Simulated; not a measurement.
Intended: dimethyl selenide (C2H6Se), singlet, at a GFN2-xTB geometry, HF/STO-3G.

Input for the program:
Input:
```yaml
crystal:
  periodic: [false, false, false]
  atoms:
    - {symbol: C, position_ang: [1.42745564, -0.35252996, 0.80410118]}
    - {symbol: Se, position_ang: [0.01857231, 0.17766848, -0.43947715]}
    - {symbol: C, position_ang: [-1.49174355, -0.26246801, 0.71714532]}
    - {symbol: H, position_ang: [1.32047632, -1.40944573, 1.03668694]}
    - {symbol: H, position_ang: [2.38153568, -0.17314924, 0.31701118]}
    - {symbol: H, position_ang: [1.35160354, 0.24752203, 1.70786870]}
    - {symbol: H, position_ang: [-1.46408325, -1.32353763, 0.95374167]}
    - {symbol: H, position_ang: [-2.40230747, -0.02556005, 0.17451211]}
    - {symbol: H, position_ang: [-1.43295603, 0.33343014, 1.62492343]}
basis:
  gaussian:
    orbitals: STO-3G
hamiltonian:
  xc: hf
accuracy: tight
```

What the program printed (banner, timings and long lists left out):

```
Error: YAML parse error: error: line 18 column 1: unknown variant `tight`, expected one of low, medium, high
  --> <input>:18:1
   |
16 | hamiltonian:
17 |   xc: hf
18 | accuracy: tight
   | ^ unknown variant `tight`, expected one of low, medium, high
```

### Question
What went wrong, and how is it mended?

### Answer
accuracy has a value that isn't offered. The program stops before any SCF cycle: `Error: YAML parse error: error: line 18 column 1: unknown variant 'tight', expected one of low, medium, high`. Mend: low, medium or high.
```diff
   xc: hf
-accuracy: tight
```
The mended run converges to -2451.86253 Eh.
